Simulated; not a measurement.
System: C$_{4}$H$_{5}$, net charge -1, singlet state. SMILES: CC1=[C-]C1
Geometry: optimised at B3LYP-D3(BJ)/def2-TZVP.

Parts of the frozen-core correlation energy in 6-31G* (hartree). Frozen orbitals: 4; correlated occupied orbitals by spin: 11 and 11; virtual: 55 and 55.

```json
[
 {"term": "reference (HF)", "value": "-154.21003"},
 {"term": "MP2 opposite-spin", "value": "-0.38768"},
 {"term": "MP2 same-spin", "value": "(withheld)"},
 {"term": "CCSD correlation", "value": "-0.55170"},
 {"term": "(T)", "value": "-0.02175"},
 {"term": "T1 diagnostic", "value": "(withheld)"},
 {"term": "largest doubles amplitude", "value": "(withheld)"}
]
```

Question: What belongs in the gaps?

Answer: 
- MP2 same-spin, value: -0.12935
- T1 diagnostic, value: 0.011
- largest doubles amplitude, value: 0.071
